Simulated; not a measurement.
C4F5, charge +3, singlet, at a GFN2-xTB geometry of the parent state (a state made from the parent by changing its charge); MP2/def2-SVP run with an electronic-structure code.

The input:
Input:
```yaml
crystal:
  periodic: [false, false, false]
  atoms:
    - {symbol: F, position_ang: [3.08265811, -0.16194009, 0.71814733]}
    - {symbol: C, position_ang: [2.27790735, -0.21138593, -0.24955280]}
    - {symbol: F, position_ang: [2.81326654, -0.39316173, -1.37513859]}
    - {symbol: C, position_ang: [0.90833619, -0.07520646, -0.08864941]}
    - {symbol: C, position_ang: [-0.29348677, 0.04953460, 0.05394729]}
    - {symbol: C, position_ang: [-1.78196693, 0.17293999, 0.20454533]}
    - {symbol: F, position_ang: [-2.09684857, 0.46816293, 1.44735152]}
    - {symbol: F, position_ang: [-2.21882379, 1.11924697, -0.60657563]}
    - {symbol: F, position_ang: [-2.32077882, -0.98956287, -0.13064493]}
basis:
  gaussian:
    orbitals: def2-SVP
total_charge: 3
magnetization: {spin_polarized: false}
correlation: {method: mp2}
```

Question: Write the output that the program gives for this input, abridged.

Answer: 
```
Functional definition: HF
1229 factors; integrals over basis functions are off by at most 1.1e-3 eV
mean field evaluation 1: about -17562.8311 eV, gradient 9.3e1 eV
mean field evaluation 2: about -17563.0594 eV, gradient 9.3e1 eV
mean field evaluation 4: about -17576.5066 eV, gradient 3.2e1 eV
mean field evaluation 8: about -17579.2019 eV, gradient 6.0e-1 eV
mean field evaluation 16: about -17579.2396 eV, gradient 2.4e-6 eV
mean field evaluation 32: about -17572.1861 eV, gradient 4.1e0 eV
mean field -17579.23957333 eV, -646.0251386834 hartree, gradient 2.9e-6 eV, S^2 0.000000; 3 other end points of the search recorded, 0 dependent functions left out; unrestricted orbitals would lower it
mean field evaluation 64: about -17579.8324 eV, gradient 1.8e0 eV
unrestricted determinant -17582.61471191 eV, -646.1491727383 hartree, S^2 1.0318
9 core orbitals not correlated
reference -17579.23957333 eV, -646.0251386834 hartree; 24, 24 occupied and 93, 93 virtual orbitals, 1229 factors
second order -37.37441914 eV of doubles, -0.00000000 eV of singles
Total energy: -17616.61399247 eV, -647.3986232535 hartree
```
